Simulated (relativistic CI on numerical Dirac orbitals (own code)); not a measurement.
Radial Dirac CI calculation of Cm⁵⁺: levels, rates and radial parameters.

Command:

```sh
python run_levels.py task.json out
```

Input:

```
atom Cm  Z=96  charge=5  electrons=91
nucleus A=247  rms_radius_fm=5.8153
hamiltonian dirac-coulomb  breit=on  qed=on  c_scale=1
orbitals kli  potential=per-configuration
slater_scale 0.85
correlation p86
mixing on
configurations
  [Rn] 5f5
  [Rn] 5f3 6d2
  [Rn] 5f4 6d
  [Xe] 4f14 5d10 5f7 6s2 6p4
  [Rn] 5f4 7s
  [Rn] 5f4 5g
  [Rn] 5f4 7p
  [Xe] 4f14 5d10 5f5 6s2 6p5 7s
  [Rn] 5f4 7d
  [Rn] 5f4 8s
  [Rn] 5f3 6d 7s
  [Xe] 4f14 5d10 5f6 6s 6p6
  [Rn] 5f3 7s2
  [Rn] 5f4 8d
  [Rn] 5f4 9s
end
```

Hardware: one thread of Neoverse-V2, on a shared host. Rates were computed among at most 60 levels.

Question: How large is the problem, and how long does it take?

Answer: 15936 determinants at the lowest M give 15936 levels; 146 SCF iterations in all; about 39 s of CPU and 0.83 GiB at the peak.
